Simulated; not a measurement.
Wavefunction ladder for C₂H₃Cl₂FO₂Si (`CC(=O)O[Si](F)(Cl)Cl`)

Z-matrix (Å, degrees):
```
C
C 1 1.491
H 1 1.092 2 109.6
H 1 1.087 2 109.8 3 -121.5
H 1 1.092 2 109.4 3 117.3
O 2 1.194 1 126.7 3 123.0
O 2 1.365 1 111.5 3 -57.1
Si 7 1.645 2 122.8 1 -178.6
Cl 8 2.015 7 105.3 2 -177.2
F 8 1.572 7 110.6 2 -60.4
Cl 8 2.011 7 112.3 2 62.5
```

Charge 0, multiplicity 1. The geometry is a stationary point of PBE0-D4/def2-TZVP. It is one conformer, not always the lowest. Frozen core, restricted reference, the Gaussian-basis code of the program. CBS rows extrapolate triple and quadruple zeta; past MP2 they add the triple-zeta difference.

```
     basis      HF (Eh)  MP2 corr.
  def2-SVP  -1534.18145   -1.15927
def2-TZVPP  -1535.01666   -1.51480
def2-QZVPP  -1535.06686   -1.64695
```

Question: Estimate the CCSD correlation energy and the (T) correction in each basis where they were run (hartree).

Answer: 
```json
{"basis": "def2-SVP", "CCSD corr.": "-1.20617", "(T)": "-0.03124"}
{"basis": "def2-TZVPP", "CCSD corr.": "-1.55758", "(T)": "-0.06353"}
{"basis": "CBS(def2)", "CCSD corr.": "-1.78763", "(T)": "as TZ"}
```

Wall-clock times of runs on this molecule (11 atoms): PBE0-D4/def2-TZVPP single point, 8.5 s; MP2/def2-QZVPP single point, 13 s; PBE0-D4/def2-QZVPP single point, 13 s; PBE0-D4/def2-TZVP vibrational analysis, 2.8 min. They ran on one NVIDIA H100 GPU, with 2 threads (processor not recorded). Some GPUs were shared, and the program was a development build.
